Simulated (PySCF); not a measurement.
## From a computed spectrum to the compound

A species of 5 atoms with charge 1 has these harmonic modes (PBE0, small Gaussian bases with core potentials, PySCF 2.14.0):

| cm⁻¹ | km/mol | symmetry |
| --- | --- | --- |
| 46 | 8.1 | a1 |
| 130 | 9.2 | b1 |
| 133 | 0.0 | a2 |
| 143 | 3.5 | b2 |
| 206 | 1.7 | a1 |
| 419 | 116.3 | b2 |
| 421 | 32.6 | a1 |
| 2275 | 326.9 | b2 |
| 2280 | 84.1 | a1 |

**Question.** Which species is it, and in which structure?

**Answer.** [Tm(CN)2]+ (singlet in the valence; each metal's 4f electrons, 12 of them, lie in its core potential, out of spins and levels):
```xyz
5

Tm    0.0000    0.0000   -0.3704
C     1.8268    0.0000    0.8825
N     2.8313    0.0000    1.4781
C    -1.8268    0.0000    0.8825
N    -2.8313    0.0000    1.4781
```
Ideal gas at 298.15 K and 1 bar: S = 369.2 J/(mol K), Cp = 85.3 J/(mol K), H − H(0 K) = 20.4 kJ/mol (rigid rotor, harmonic modes, spin degeneracy alone, that of the 4f electrons in the core included; the modes under 60 cm⁻¹ make these uncertain). An lcecp potential fixes the number of 4f electrons, so in runs with it no electron can move into or out of that shell.
 Other answers can fit too; this one was computed.

The PySCF run behind this (5 atoms in its input) needed 29 s of wall time on 2 threads of Arm Neoverse V2. The host was shared with other jobs, which can slow a run.
